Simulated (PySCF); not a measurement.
Ground-state electric properties of a mixed set of molecules.

All values: CAM-B3LYP/def2-SVPD (PySCF) at GFN2-xTB geometries, gas phase, one conformer each. Core orbitals are frozen in the response; Δα² is half the sum of the squared differences of the principal polarisabilities.

(1) Rank by HOMO energy, lowest first.
A. `P(C)C(C)C`
B. `CC(=S)C1CNC1`
C. `C(C=C)C`
D. `C/C=C\C`
E. `CC(C)(C)P`

(2) Rank by mean static polarisability, lowest first.
A. `C(C)PCC`
B. `C(=S)(C1CNC1)C`
C. `C=CCC`

## Answers

(1) C (-8.78 eV), E (-8.43 eV), D (-8.27 eV), A (-8.08 eV), B (-7.55 eV).

(2) C (7.53 Å³), A (11.43 Å³), B (12.94 Å³).

All values together:

| SMILES | formula | μ (D) | HOMO (eV) | LUMO (eV) | α (Å³) | Δα (Å³) | electrons | α per electron (Å³) |
| --- | --- | --- | --- | --- | --- | --- | --- | --- |
| CP(C)(=O)P | C2H8OP2 | 4.38 | -8.72 | 0.81 | 11.63 | 2.37 | 58 | 0.201 |
| CCPCC | C4H11P | 1.32 | -8.06 | 1.29 | 11.43 | 4.07 | 50 | 0.229 |
| CPC(C)C | C4H11P | 1.30 | -8.08 | 1.25 | 11.32 | 2.72 | 50 | 0.226 |
| CC(C)(C)P | C4H11P | 1.21 | -8.43 | 1.12 | 11.23 | 1.53 | 50 | 0.225 |
| C/C=C\C | C4H8 | 0.22 | -8.27 | 1.54 | 7.55 | 3.40 | 32 | 0.236 |
| C=CCC | C4H8 | 0.39 | -8.78 | 1.40 | 7.53 | 2.94 | 32 | 0.235 |
| CC(=S)C1CNC1 | C5H9NS | 3.40 | -7.55 | -0.78 | 12.94 | 5.06 | 62 | 0.209 |

Conformers: `[CH3:1][P:2]([CH3:3])(=[O:4])[PH2:5]` with C1–P2–P5–H 27° and -66°; `[CH3:1][CH2:2][PH:3][CH2:4][CH3:5]` with C1–C2–P3–C4 169°, C2–P3–C4–C5 -168°; `[CH3:1][PH:2][CH:3]([CH3:4])[CH3:5]` with C1–P2–C3–C4 75°; `[CH2:1]=[CH:2][CH2:3][CH3:4]` with C1–C2–C3–C4 118°; `[CH3:1][C:2](=[S:3])[CH:4]1[CH2:5][NH:6][CH2:7]1` with C1–C2–C4–C5 -62°, C2–C4–C5–N6 103°, C4–C5–N6–C7 15°, C5–N6–C7–C4 -15°, C2–C4–C7–N6 -99°.

Problem. How closely does the mean polarisability follow the number of electrons in this set?

Solution. The correlation coefficient is 0.98; α per electron runs from 0.201 to 0.236 Å³.

Time and hardware: 7 timed runs behind this (TDDFT CAM-B3LYP/def2-SVPD; inputs of 12 to 16 atoms) took 13 s to 2 min of wall time each (median 31 s), on one thread of Intel Xeon at 2.5 GHz (where recorded). Some hosts were shared with other jobs, which can slow a run.
